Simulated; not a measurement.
PBE against PBE0 for Al2(mu-OH)2(OH)4, multiplicity 1. Each level is taken at its own relaxed geometries (where no basis is named, def2-SVP; DFT functionals carry a dispersion term only where D3 is named).

The structure compared is the lowest at PBE0 among those that both levels reach and that pass the checks made (modes over 15 cm⁻¹, clear bonding, no singlet with degenerate open orbitals and, where defined, T1 under 0.022 for singlets or 0.03 for open shells and <S²> within 0.1 of the pure value). Its geometry at PBE0:

```xyz
14

Al    -0.1228     1.1363    -0.8331
Al     0.1229    -1.1364     0.8331
O     -1.1417     0.1187     0.3259
H     -1.8819     0.4356     0.8485
O      0.1252     2.6751    -0.1343
H      0.1392     3.4704    -0.6678
O     -0.5099     1.0839    -2.4947
H     -0.8032     0.3141    -2.9817
O      1.1418    -0.1188    -0.3259
H      1.8821    -0.4355    -0.8484
O      0.5098    -1.0838     2.4947
H      0.8032    -0.3141     2.9817
O     -0.1253    -2.6752     0.1344
H     -0.1394    -3.4705     0.6679
```
Charge 0, spin multiplicity 1.

| quantity | PBE | PBE0 | PBE − PBE0 |
|---|---|---|---|
| shortest O–Al bond (Å) | 1.723 | 1.707 | +0.017 |
| longest O–Al bond (Å) | 1.871 | 1.853 | +0.018 |
| mean O–H bond (Å) | 0.969 | 0.958 | +0.011 |
| highest mode (cm⁻¹) | 3828 | 4001 | -174 |
| harmonic zero-point energy (kcal/mol) | 51.77 | 53.79 | -2.03 |

The ab initio and DFT runs are restricted. PBE started from a stationary point reached with GFN2-xTB; PBE0 started from a stationary point reached with GFN2-xTB. Only some starts were tried; other isomers or loose complexes may lie lower. Modes are matched by rank, not by symmetry. 

PBE0 is itself an approximate functional, so these are differences between two approximations. Differences are taken before rounding.
Bonds are judged by distance (1.2 times the sum of covalent radii, 1.32 for bridging hydrogen, 1.5 where pieces are held stiffly; atoms across a flat four-ring of two O, N, S or halogen bridges, and doubly bridged s-block atoms, are not joined).
